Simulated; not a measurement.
Species: Sc. Configuration: [Ar] 3d1 4s2 (the NIST ground configuration). Calculated with a radial shooting solver on a logarithmic mesh with Libxc functionals: non-relativistic Kohn-Sham, TPSS, spin-polarised, spherical densities, point nucleus; open shells are filled with parallel spins first; meta-GGA in the generalised Kohn-Sham scheme.

Local quantities along the radius. ELF = 1/(1 + alpha^2) is the electron localisation function; alpha = (tau - tau_W)/tau_unif compares the Pauli kinetic energy density with that of the uniform gas (summed over spins); s = |grad rho|/(2 (3 pi^2)^(1/3) rho^(4/3)) is the reduced gradient; 4 pi r^2 rho is in e/bohr.

r (bohr)    ELF    alpha       s  4 pi r^2 rho
0.004125  1.000  0.01384  0.3916         1.113
0.005415  1.000  0.01489  0.3986         1.816
0.007107  1.000  0.01639  0.4079         2.915
0.009329  1.000  0.01860  0.4204         4.575
0.01224   1.000  0.02198  0.4374         6.976
0.01607   0.999  0.02737  0.4603         10.24
0.0211    0.999  0.03656  0.4919         14.31
0.02769   0.997  0.05347  0.5353         18.75
0.03635   0.992  0.08785  0.5950         22.63
0.04771   0.973   0.1663  0.6744         24.67
0.06262   0.882   0.3651  0.7657         23.90
0.08219   0.575   0.8591  0.8115         20.92
0.1079    0.283    1.590  0.6663         18.38
0.1416    0.319    1.462  0.3769         19.38
0.1859    0.620   0.7824  0.2964         23.70
0.244     0.821   0.4665  0.4165         26.26
0.3202    0.838   0.4394  0.6382         22.08
0.4203    0.543   0.9166  0.9339         13.23
0.5517    0.118    2.732  0.7631         7.346
0.7242    0.384    1.265  0.2175         7.677
0.9506    0.827   0.4581  0.3905         8.985
1.248     0.823   0.4642  0.7020         6.885
1.638     0.518   0.9649   1.117         3.393
2.15      0.123    2.672   1.264         1.380
2.822     0.229    1.837  0.7861        0.8696
3.704     0.795   0.5072  0.9473        0.6713
4.861     0.923   0.2879   1.752        0.3475
6.381     0.879   0.3716   3.358       0.09899
8.376     0.563   0.8804   7.686       0.01515
10.99     0.056    4.112   22.93      0.001021

On this mesh the ELF has minima near r = 0.12, 0.55, 2.5 bohr, which separate the shells, and maxima near 0.28 (0.85), 1.1 (0.85), 4.9 (0.92).

Self-consistent cycle (total energy in hartree, residual of the potential): 1: -760.416407, 3e+00; 2: -760.564204, 2e+00; 3: -760.630898, 2e-01; 4: -760.631353, 2e-02; 5: -760.631430, 1e-03; 6: -760.631432, 4e-04; 7: -760.631432, 9e-05; 8: -760.631432, 8e-06; 9: -760.631432, 8e-06; 10: -760.631432, 8e-07.

The run behind this needed 0.2 s (wall time) on one thread (processor not recorded).
